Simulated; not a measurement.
Rf2+, configuration [Rn] 5f14 7s2. Method: Dirac Kohn-Sham, LDA (Slater exchange, Perdew-Wang correlation), spin-unpolarised, spherical densities, finite nucleus; Fermi nuclear charge, rms radius 5.95 fm (estimated from 0.836 A^(1/3) + 0.57 fm); computed with a radial shooting solver on a logarithmic mesh with Libxc functionals.

Unscreened Slater integrals over Kohn-Sham orbitals (cm^-1). Large and small components are both included.

integral          value
F0(7s1/2,7s1/2)   70092
F0(7s1/2,5f7/2)   88470
G3(7s1/2,5f7/2)  4838.0
F0(7s1/2,5f5/2)   88700
G3(7s1/2,5f5/2)  4587.6
F0(7s1/2,6p3/2)   83946
G1(7s1/2,6p3/2)   12473
F0(5f7/2,5f7/2)  209320
F2(5f7/2,5f7/2)  104090
F4(5f7/2,5f7/2)   68215
F6(5f7/2,5f7/2)   50208
F0(5f7/2,5f5/2)  212400
F2(5f7/2,5f5/2)  105680
F4(5f7/2,5f5/2)   69301
G2(5f7/2,5f5/2)  105450
G4(5f7/2,5f5/2)   69181
G6(5f7/2,5f5/2)   50944
F0(5f7/2,6p3/2)  151840
F2(5f7/2,6p3/2)   62040
G2(5f7/2,6p3/2)   35167
G4(5f7/2,6p3/2)   26669
F0(5f5/2,5f5/2)  215630
F2(5f5/2,5f5/2)  107440
F4(5f5/2,5f5/2)   70532
F0(5f5/2,6p3/2)  152870
F2(5f5/2,6p3/2)   61113
G2(5f5/2,6p3/2)   33092
G4(5f5/2,6p3/2)   25339
F0(6p3/2,6p3/2)  130350
F2(6p3/2,6p3/2)   71299

Run time: the calculation behind this took 0.25 s (wall time) on one thread (processor not recorded).
